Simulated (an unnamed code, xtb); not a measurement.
System: CClF2 (charge 0, doublet). It need not be the lowest isomer of its formula. SMILES: F[C](F)Cl

Atoms: F1, C2, F3, Cl4. Bonds: F1-C2, C2-F3, C2-Cl4.

Optimised bond lengths (Å) and angles (degrees) at several levels: GFN-FF with xtb; GFN2-xTB with xtb; PBE0/def2-TZVP with the unnamed code; wB97X-V/def2-TZVP with the unnamed code; MP2/def2-TZVP with the unnamed code.

```
coordinate  GFN-FF  GFN2-xTB  PBE0/def2-TZVP  wB97X-V/def2-TZVP  MP2/def2-TZVP
----------  ------  --------  --------------  -----------------  -------------
F1-C2        1.305     1.332           1.315              1.321          1.320
C2-F3        1.305     1.332           1.315              1.321          1.320
C2-Cl4       1.663     1.699           1.720              1.720          1.719
F1-C2-F3     121.8     109.6           110.5              110.4          110.4
F1-C2-Cl4    119.1     115.8           114.1              114.0          113.9
```
